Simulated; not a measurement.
Species: hydrogen bromide with 1 H2O, sum formula H3OBr (charge 0, singlet). 
Structure (B3LYP-D3(BJ)/def2-TZVP minimum search):
```xyz
5

Br     0.4565     0.1202     0.6056
H     -0.4540    -0.0354    -0.5094
O     -1.5616    -0.3349    -1.9876
H     -1.9548    -1.2148    -1.9690
H     -1.0751    -0.2783    -2.8179
```
Charge 0, spin multiplicity 1.

Parts of the frozen-core correlation energy in STO-3G (hartree). Frozen orbitals: 15; correlated occupied orbitals by spin: 8 and 8; virtual: 3 and 3. No spin-orbit coupling. No relativistic terms.

```tsv
term	value
reference (HF)	-2620.20087
MP2 opposite-spin	-0.04808
MP2 same-spin	-0.00313
CCSD correlation	-0.07091
(T)	-0.00021
FCI minus CCSD(T)	-0.00008
T1 diagnostic	0.005
largest doubles amplitude	0.078
```
